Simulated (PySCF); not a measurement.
**15N chemical shifts**

PySCF 2.14 calculation with GFN2-xTB structure and shieldings: GIAO PBE0/pcSseg-1; equivalent nuclei averaged, a single conformation, non-relativistic Hamiltonian, gas phase.

Shieldings were converted by a linear fit to measured shifts: 15N: δ = -148.07 − 0.921σ (rms 6.3 ppm, 71 shifts vs CH3NO2, solution or neat liquid). A few per cent of atoms miss by over 2 rms, more outside the fitted compound classes.

**Question.** Give the 15N shifts of `N#CC[C@@H]1C[Si@@H](CF)N1`, `C=Cc1nnncc1F`, `CNN`, `CCN(C)C(=O)C=O`, `N#C[C@]1(F)CCNC[SiH2]1`, `CNC(=O)/C=C\CO`.

**Answer.** 
```tsv
compound	environment	δ (ppm)
[N:1]#[C:2][CH2:3][C@@H:4]1[CH2:5][Si@@H:6]([CH2:7][F:8])[NH:9]1	N1: nitrile nitrogen	-118.0
[N:1]#[C:2][CH2:3][C@@H:4]1[CH2:5][Si@@H:6]([CH2:7][F:8])[NH:9]1	N9: nitrogen bonded to C, Si, H, in a 4-membered ring	-343.0
[CH2:1]=[CH:2][c:3]1[n:4][n:5][n:6][cH:7][c:8]1[F:9]	N5: pyridine-type ring nitrogen	85.8
[CH2:1]=[CH:2][c:3]1[n:4][n:5][n:6][cH:7][c:8]1[F:9]	N6: pyridine-type ring nitrogen	11.8
[CH2:1]=[CH:2][c:3]1[n:4][n:5][n:6][cH:7][c:8]1[F:9]	N4: pyridine-type ring nitrogen	1.8
[CH3:1][NH:2][NH2:3]	N3: nitrogen bonded to O or N	-311.4
[CH3:1][NH:2][NH2:3]	N2: nitrogen bonded to O or N	-320.8
CCN(C)C(=O)C=O	amide-type nitrogen	-268.1
[N:1]#[C:2][C@:3]1([F:4])[CH2:5][CH2:6][NH:7][CH2:8][SiH2:9]1	N1: nitrile nitrogen	-99.2
[N:1]#[C:2][C@:3]1([F:4])[CH2:5][CH2:6][NH:7][CH2:8][SiH2:9]1	N7: amine nitrogen	-350.3
CNC(=O)/C=C\CO	amide-type nitrogen	-275.4
```

**Question.** Match the shifts -29.2, -95.3, -248.9, -269.7 ppm to `CO[SiH2]/C=C\C#N`, `CCCCNC(C)=O`, `CC(C)[C@H](C)NC=O`, `COC/C=N\C(C)=O`.

**Answer.** -29.2: COC/C=N\C(C)=O (imine nitrogen); -95.3: CO[SiH2]/C=C\C#N (nitrile nitrogen); -248.9: CC(C)[C@H](C)NC=O (amide-type nitrogen); -269.7: CCCCNC(C)=O (amide-type nitrogen).

Timing: 10 timed runs behind this (PBE0/pcSseg-1 NMR shielding; inputs of 9 to 21 atoms) needed 6.1 s to 2.2 min of wall time each (median 42 s), on one thread of various Arm Neoverse and Intel Xeon processors (where recorded). Some hosts were shared with other jobs, which can slow a run.
